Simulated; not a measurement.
Input (RI-MP2/cc-pVTZ):
A basis named .json is the Basis Set Exchange file of that set.

Input:
```yaml
crystal:
  periodic: [false, false, false]
  atoms:
    - {symbol: C, position_ang: [1.58093010, 0.04953942, -0.02995235]}
    - {symbol: C, position_ang: [0.13464178, 0.21458987, 0.11555594]}
    - {symbol: C, position_ang: [-1.00848071, 0.68539638, 0.42164528]}
    - {symbol: C, position_ang: [-1.20181285, -0.59983899, -0.29285054]}
    - {symbol: H, position_ang: [1.92310216, -0.86717315, 0.45622775]}
    - {symbol: H, position_ang: [1.86685404, -0.00290909, -1.08319088]}
    - {symbol: H, position_ang: [2.09874659, 0.89600882, 0.42635425]}
    - {symbol: H, position_ang: [-1.43097948, -1.51079291, 0.25645335]}
    - {symbol: H, position_ang: [-1.48939321, -0.61325378, -1.34223451]}
basis:
  gaussian:
    orbitals: cc-pVTZ
    fitting: {mean_field: def2-universal-jkfit, correlation: cc-pVTZ-RIFIT.json}
magnetization: {spin_polarized: true, initial_magnetization: 1}
correlation: {method: mp2, electrons: outside_noble_gas}
```

End of the output:

```
integrals: 0.14 GiB planned
390 factors; integrals over basis functions are off by at most 9.3e-1 eV
474 factors; integrals over basis functions are off by at most 6.5e-1 eV
mean field: 0.46 GiB planned
mean field evaluation 1: about -4195.3720 eV, gradient 2.0e1 eV
mean field evaluation 2: about -4197.5655 eV, gradient 6.4e0 eV
mean field evaluation 4: about -4197.9087 eV, gradient 9.0e-1 eV
mean field evaluation 8: about -4197.9605 eV, gradient 3.5e-1 eV
mean field evaluation 16: about -4197.9327 eV, gradient 8.4e-1 eV
mean field -4197.98725711 eV, -154.2731862008 hartree, gradient 1.9e-6 eV, S^2 0.871147; 2 other end points of the search recorded, 0 dependent functions left out
4 core orbitals not correlated
reference -4197.98725711 eV, -154.2731862008 hartree; 11, 10 occupied and 175, 176 virtual orbitals, 474 factors
second order -16.95108546 eV of doubles, -0.00000000 eV of singles
Total energy: -4214.93834257 eV, -154.8961271016 hartree
```

It need not be the lowest isomer of its formula.

The determinant is spin-contaminated: <S^2> is 0.87 against 0.75 for a pure state.
